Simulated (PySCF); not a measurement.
`C=C/C=C/C=C/C=C/F`, C8H9F

Cartesian coordinates in Å; atom numbers follow the order of the lines, from 1:
```xyz
18

C     2.2378   -4.0167    0.5272
C     2.0102   -2.7121    0.3011
C     0.7363   -2.0571    0.4887
C     0.5159   -0.7407    0.2568
C    -0.7489   -0.0823    0.4398
C    -0.9645    1.2342    0.2043
C    -2.2327    1.8937    0.3852
C    -2.4184    3.1977    0.1423
F    -3.5948    3.7857    0.3130
H     1.4411   -4.6794    0.8791
H     3.2227   -4.4611    0.3682
H     2.8347   -2.0804   -0.0514
H    -0.0963   -2.6783    0.8414
H     1.3514   -0.1230   -0.0959
H    -1.5848   -0.6985    0.7926
H    -0.1258    1.8474   -0.1482
H    -3.0893    1.3092    0.7363
H    -1.6432    3.8856   -0.2106
```

Method: PySCF 2.14.0, quadratic response CAM-B3LYP/aug-cc-pVDZ first hyperpolarisability, Taylor convention, gas phase. Geometry: PBE0-D3(BJ)/def2-SVP.

**Question.** What is the first hyperpolarisability, and how does it disperse?

**Answer.** In au, Taylor convention; the vector part is βᵢ = ⅓ Σⱼ (βᵢⱼⱼ + βⱼᵢⱼ + βⱼⱼᵢ); β∥ is 3/5 of the vector part along the dipole, the dipole points from − to +:
```tsv
process	λ (nm)	β vector norm	β∥	β HRS	depolarisation ratio
static β(0;0,0)	∞	1180.2	-581.7	467.4	5.89
second harmonic β(−2ω;ω,ω)	1907	1334.1	-655.3	529.8	5.80
Pockels β(−ω;ω,0)	1907	1227.9	-604.6	–	–
second harmonic β(−2ω;ω,ω)	1064	1834.7	-893.3	733.5	5.56
Pockels β(−ω;ω,0)	1064	1346.2	-661.1	–	–
```

**Question.** Which lowest excitations, dipole and polarisabilities go with it?

**Answer.** S1 4.23 eV (f = 1.559); S2 5.17 eV (f = 0.000); S3 5.27 eV (f = 0.000); dipole 1.11 D; isotropic α 142.7 au static, 144.4 au at 1907 nm, 148.5 au at 1064 nm, 150.1 au at 953.5 nm, 173.2 au at 532 nm.

Timing: the PySCF run behind this (18 atoms in its input) took 72 s of wall time on one thread of Arm Neoverse V1, with a peak memory of 1.2 GiB. The host was shared with other jobs, which can slow a run.
